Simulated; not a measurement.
Input:

Input:
```yaml
crystal:
  periodic: [false, false, false]
  atoms:
    - {symbol: C, position_ang: [-0.00754564, -0.00103938, 0.55491388]}
    - {symbol: F, position_ang: [1.05795691, -0.70184003, -0.11026606]}
    - {symbol: F, position_ang: [0.08146965, 1.26609935, -0.11985815]}
    - {symbol: F, position_ang: [-1.13439613, -0.56356641, -0.13981838]}
basis:
  gaussian:
    orbitals: def2-SVP
hamiltonian:
  xc: {name: PBE0}
total_charge: -1
```

Problem. Predict the final energy.

Solution. -337.00508 Eh (PBE0/def2-SVP). The basis has 56 functions.
